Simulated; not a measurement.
Reactions of CH$_{5}$FSi, SMILES `C[SiH2]F`.

Calculated with an electronic-structure code (gas phase, PBE0-D4/def2-TZVP geometries, no zero-point term in ΔE). CCSD(T)/CBS adds triple-zeta CCSD(T) − MP2 to the extrapolated MP2 energy (def2 sets, frozen cores). This one scheme is used for every species, atoms too. No spin–orbit coupling; open shells (•) take unrestricted orbitals. Spin–orbit coupling would lower the free atoms: a little for C, F, Si. Bonds to As, Se are less sure, by a few kJ/mol each and by 10 to 20 or more in all where they break to atoms, as the def2 sets lack core-valence functions. Scalar relativity is left out up to krypton. One conformer a species, not always the lowest.

Order these by ΔE at CCSD(T)/CBS, lowest first. (Best estimate.)
A. `C[SiH2]F` → fluoromethane + `[SiH2]`
B. `C[SiH2]F` + H₂Se → `F[SiH2][SeH]` + CH₄
C. `C[SiH2]F` + `PS` → `C[SiH2]SP` + H–F
D. `C[SiH2]F` → CH₄ + `F[SiH]`
E. `C[SiH2]F` + `F[C](F)F`• → `C[SiH]F`• + trifluoromethane
F. `C[SiH2]F` → C• + F• + 5 H• + Si•
G. `C[SiH2]F` + arsine → `C[SiH2][AsH2]` + H–F

B (-0.69 eV), E (-0.60 eV), C (+0.73 eV), G (+1.08 eV), D (+2.12 eV), A (+4.87 eV), F (+29.91 eV).

Largest T1 diagnostic: 0.015, for `F[SiH]`.

Wall-clock times of runs on species here (2 to 11 atoms): PBE0-D4/def2-TZVP relaxation (15 runs), 0.76 to 25 s each; PBE0-D4/def2-TZVP vibrational analysis (15 runs), 0.9 s to 2.7 min each. They ran on 2 to 4 threads of various AMD EPYC and Arm Neoverse processors (where recorded). Some hosts were shared with other jobs. The program was a development build.
